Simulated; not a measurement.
A made-up structure of CH$_{5}$BOSi, closed shell:

B1  (0.470, 0.821, -1.042)
O2  (-0.851, 0.510, -1.023)
C3  (1.061, 0.157, 0.119)
Si4  (-0.624, -0.591, 0.657)
H5  (-1.454, 0.843, -1.707)
H6  (1.838, -0.529, -0.223)
H7  (1.514, 0.911, 0.766)
H8  (-0.687, -2.079, 0.634)
H9  (-1.128, -0.120, 1.976)
(Å)

It is relaxed with PBE-D4/def2-SVP and then PBE0-D4/def2-TZVP. Atoms count as bonded within 1.22 times the sum of their covalent radii (H–H: 0.88 Å). The end point is not checked to be a true minimum.

Problem. Does its bonding change? (A judgement: the text doesn't fix the answer.)

Solution. The calculation gives: Yes. Formed: B1–Si4; broken: O2–Si4.

Where it ends: The first stage lowers the energy by 3.09 eV in 28 steps. It ends as CH₅BOSi ([OH][B]1[CH2][SiH2]1):
```
9
angstrom
B -0.4728 0.2340 -0.6454
O -1.0799 0.9245 -1.6178
C 0.8952 0.1534 0.0764
Si -0.4920 -0.8188 0.9895
H -0.4802 1.5111 -2.0934
H 1.5980 -0.5719 -0.3429
H 1.4158 1.0338 0.4516
H -0.2345 -2.2765 1.0740
H -1.0105 -0.2664 2.2658
```

Labels in which every atom is bracketed show which atoms are joined, not bond orders.

For scale, one of the runs: PBE0-D4/def2-TZVP relaxation, 160 basis functions, launched by `dft run in.yaml --threads 2 --pin off --events-out ev --progress --plain --max-ram 4352MiB`. The run took about 47 s on 2 CPU threads of an Arm Neoverse V1 (shared host).
